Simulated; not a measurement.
Values are calculated unless marked as measured or tabulated.
Correlation energies from several functionals, in hartree. Species: I2+ [Kr] 4d10 5s2 5p3; Mc [Rn] 5f14 6d10 7s2 7p3; Tc2+ [Kr] 4d5; Cn [Rn] 5f14 6d10 7s2; Br24+ [Ne] 3s1. Code: a radial shooting solver on a logarithmic mesh with Libxc functionals. Model: non-relativistic Kohn-Sham, LDA (Slater exchange, Perdew-Wang correlation), spin-polarised, spherical densities, point nucleus. Every spin shell is full or empty, so the densities are truly spherical. Functionals are evaluated on that one density, not self-consistently.

functional      I2+       Mc     Tc2+       Cn     Br24+
PW92        -4.9534  -12.518  -3.8591  -12.205   -1.2472
VWN5        -4.9754  -12.566  -3.8771  -12.251   -1.2520
Wigner      -2.6711  -6.1793  -2.0910  -6.0873  -0.57103
Chachiyo    -4.8884  -12.395  -3.8023  -12.085   -1.2357
PBE         -2.7611  -7.6173  -2.1057  -7.4196  -0.45194
PBEsol      -3.1248  -8.4605  -2.3933  -8.2423  -0.54259
P86         -3.1319  -8.5151  -2.3843  -8.2934  -0.64998
PW91        -2.9865  -8.1357  -2.2828  -7.9240  -0.54041
AM05        -4.6213  -11.885  -3.5862  -11.581   -1.1297
OP (B88)    -2.5268  -6.3068  -1.9607  -6.1751  -0.51820
revTPSS     -2.7934  -7.6621  -2.1318  -7.4666  -0.46014
SCAN        -2.7595  -7.6722  -2.0990  -7.4783  -0.45680
r2SCAN      -2.7771  -7.6740  -2.1140  -7.4781  -0.46186
B95         -3.3837  -9.5411  -2.5495  -9.2866  -0.67137

Cost: 5 timed runs behind this took 0.21 to 0.72 s of wall time each (median 0.38 s), on one thread (processor not recorded).
